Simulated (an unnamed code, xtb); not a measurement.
System: C$_{2}$H$_{10}$Si$_{2}$, net charge 0, singlet state. SMILES: [SiH3][SiH](C)C

Atoms: C1, Si2, C3, Si4, H5, H6, H7, H8, H9, H10, H11, H12, H13, H14. Bonds: C1-Si2, C1-H5, C1-H6, C1-H7, Si2-C3, Si2-Si4, Si2-H8, C3-H9, C3-H10, C3-H11, Si4-H12, Si4-H13, Si4-H14.

Optimised bond lengths (Å) and angles (degrees) at several levels: GFN2-xTB with xtb; HF/def2-TZVP with the unnamed code; wB97X-V/def2-TZVP with the unnamed code.

```json
[
 {"coordinate": "C1-Si2", "GFN2-xTB": "1.907", "HF/def2-TZVP": "1.886", "wB97X-V/def2-TZVP": "[?]"},
 {"coordinate": "C1-H5", "GFN2-xTB": "1.087", "HF/def2-TZVP": "1.086", "wB97X-V/def2-TZVP": "[?]"},
 {"coordinate": "C1-H7", "GFN2-xTB": "1.086", "HF/def2-TZVP": "1.085", "wB97X-V/def2-TZVP": "[?]"},
 {"coordinate": "Si2-C3", "GFN2-xTB": "1.907", "HF/def2-TZVP": "1.886", "wB97X-V/def2-TZVP": "[?]"},
 {"coordinate": "Si2-Si4", "GFN2-xTB": "2.318", "HF/def2-TZVP": "2.372", "wB97X-V/def2-TZVP": "[?]"},
 {"coordinate": "Si2-H8", "GFN2-xTB": "1.478", "HF/def2-TZVP": "1.485", "wB97X-V/def2-TZVP": "[?]"},
 {"coordinate": "Si4-H12", "GFN2-xTB": "1.466", "HF/def2-TZVP": "1.481", "wB97X-V/def2-TZVP": "[?]"},
 {"coordinate": "Si4-H13", "GFN2-xTB": "1.468", "HF/def2-TZVP": "1.482", "wB97X-V/def2-TZVP": "[?]"},
 {"coordinate": "Si2-C1-H5", "GFN2-xTB": "111.8", "HF/def2-TZVP": "110.6", "wB97X-V/def2-TZVP": "[?]"},
 {"coordinate": "Si2-C1-H6", "GFN2-xTB": "111.3", "HF/def2-TZVP": "111.2", "wB97X-V/def2-TZVP": "[?]"}
]
```

Question: Complete the blanks.

Answer: 
- C1-Si2, wB97X-V/def2-TZVP: 1.881
- C1-H5, wB97X-V/def2-TZVP: 1.095
- C1-H7, wB97X-V/def2-TZVP: 1.094
- Si2-C3, wB97X-V/def2-TZVP: 1.881
- Si2-Si4, wB97X-V/def2-TZVP: 2.346
- Si2-H8, wB97X-V/def2-TZVP: 1.492
- Si4-H12, wB97X-V/def2-TZVP: 1.488
- Si4-H13, wB97X-V/def2-TZVP: 1.489
- Si2-C1-H5, wB97X-V/def2-TZVP: 110.7
- Si2-C1-H6, wB97X-V/def2-TZVP: 110.9
